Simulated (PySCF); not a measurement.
# The second ionisation energy along the halogens

Calculated with PySCF 2.14 from differences of total energies of unrestricted determinants, without spin-orbit coupling. Values in eV. The last column holds reference values (NIST; (s) semi-empirical, (t) theoretical, else measured). Unmarked ones compare directly (S terms, centres of terms, or small fine structure); those marked * lie between the lowest fine-structure levels and include a spin-orbit shift.

```csv
element,configurations,SCS-MP2 (valence and next inner shell),CCSD(T) (valence and next inner shell),SCS-MP2 (valence),LDA,PBE,r2SCAN,reference
"F (ANO-RCC-VTZP, spin-free X2C)",[He] 2s2 2p4 → [He] 2s2 2p3,34.747,34.740,34.744,35.283,35.452,35.170,34.950
"Cl (ANO-RCC-VTZP, spin-free X2C)",[Ne] 3s2 3p4 → [Ne] 3s2 3p3,23.445,23.517,23.441,23.953,23.842,23.813,23.771
"Br (ANO-RCC-VTZP, spin-free X2C)",[Ar] 3d10 4s2 4p4 → [Ar] 3d10 4s2 4p3,21.056,21.143,21.008,21.656,21.381,21.459,21.409
"I (ANO-RCC-VTZP, spin-free X2C)",[Kr] 4d10 5s2 5p4 → [Kr] 4d10 5s2 5p3,18.534,18.646,18.418,19.077,18.770,18.790,18.750
"At (ANO-RCC-VTZP, spin-free X2C)",[Xe] 4f14 5d10 6s2 6p4 → [Xe] 4f14 5d10 6s2 6p3,17.602,17.701,17.436,18.112,17.768,17.708,17.88 ± 0.02 (s) *
```

```json
{"method": "SCS-MP2 (valence and next inner shell)", "elements": "4", "mean error (eV)": "-0.274", "mean absolute error (eV)": "0.274", "largest error (eV)": "-0.353"}
{"method": "CCSD(T) (valence and next inner shell)", "elements": "4", "mean error (eV)": "-0.208", "mean absolute error (eV)": "0.208", "largest error (eV)": "-0.266"}
{"method": "SCS-MP2 (valence)", "elements": "4", "mean error (eV)": "-0.317", "mean absolute error (eV)": "0.317", "largest error (eV)": "-0.400"}
{"method": "LDA", "elements": "4", "mean error (eV)": "0.273", "mean absolute error (eV)": "0.273", "largest error (eV)": "0.333"}
{"method": "PBE", "elements": "4", "mean error (eV)": "0.141", "mean absolute error (eV)": "0.155", "largest error (eV)": "0.502"}
{"method": "r2SCAN", "elements": "4", "mean error (eV)": "0.088", "mean absolute error (eV)": "0.088", "largest error (eV)": "0.220"}
```

For At a determinant mixes LS terms or the coupling is close to jj, so these rows are model values.

Errors include the incompleteness of the basis and the frozen core.

"Valence" correlates the outer s and p shells and, in groups 3 to 12 and the f block, the outer d or f shell, open or full, or the next shell where the ion has no valence electron left; the wider scheme adds the next inner shell.
